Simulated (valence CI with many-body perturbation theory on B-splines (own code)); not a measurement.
**Energy levels of Rn23+**

Calculated by valence CI with perturbative core correlation (CI+MBPT): three valence electrons over a frozen Dirac-Fock core [Kr] 4d10 4f14, radial functions for each j: 9 s, 9 p, 8 d, 6 f, 3 g, 1 h, with the one-electron correlation potential Σ1 (screened to all orders), the two-electron term Σ2, the three-electron term Σ3, Breit, model QED; selected single and double excitations, second order for the rest, scaled by the run's own slope (own B-spline code, finite nucleus).

No measured spectrum was set against this ion. As an estimate, levels hold to about 250 cm⁻¹ or 0.2 % of their energy and the worst to 1 %, as in measured heavy ions of charge 2 to 7. The list stops below the first excitations out of the core.

Levels 1 to 5 of 5, with energies above the lowest level, (5s^2 5p1/2) J=1/2. "Leading %" is the weight of the configuration and term that name the level; weights of strongly mixed levels are sums over their largest components and can fall short, so below about 35 % the name and the second component can differ from the true leading terms, or belong to a minority configuration. In the jj column 3d3/2^4 stands for four electrons in 3d with j = 3/2. Lifetimes count E1, E2, E3, M1 and M2 decay at the calculated energies, and are blank where another channel may lead or the interval is too uncertain; long ones can be off by a factor of two.

```json
{"No.": "1", "Configuration": "5s²5p", "Term": "²P°", "J": "1/2", "E (cm⁻¹)": "0", "Leading %": "100", "g": "0.663", "Lifetime": "", "Leading jj": "5s^2 5p1/2 (100 %)"}
{"No.": "2", "Configuration": "5s²5p", "Term": "²P°", "J": "3/2", "E (cm⁻¹)": "352610", "Leading %": "99", "g": "1.332", "Lifetime": "2.35 μs", "Leading jj": "5s^2 5p3/2 (99 %)"}
{"No.": "3", "Configuration": "5s5p²", "Term": "⁴P", "J": "1/2", "E (cm⁻¹)": "437250", "Leading %": "59", "g": "2.218", "Lifetime": "68.9 ps", "Leading jj": "5s 5p1/2^2 (97 %)"}
{"No.": "4", "Configuration": "5s5p²", "Term": "⁴P", "J": "3/2", "E (cm⁻¹)": "735950", "Leading %": "92", "g": "1.664", "Lifetime": "449 ps", "Leading jj": "5s 5p1/2 5p3/2 (99 %)"}
{"No.": "5", "Configuration": "5s5p²", "Term": "²D", "J": "5/2", "E (cm⁻¹)": "771400", "Leading %": "57", "g": "1.368", "Lifetime": "144 ps", "Leading jj": "5s 5p1/2 5p3/2 (98 %)"}
```

The ionisation energy to 5s² ¹S0 of the next ion comes out as 662.47 eV (NIST: 680 ± 30 eV (theoretical)). All 5 levels together are meant to be complete up to 792960 cm⁻¹.

Time and hardware: the calculation behind this took 99 s (wall time) on one thread of Arm Neoverse V1. The host was shared, so the time is rough.
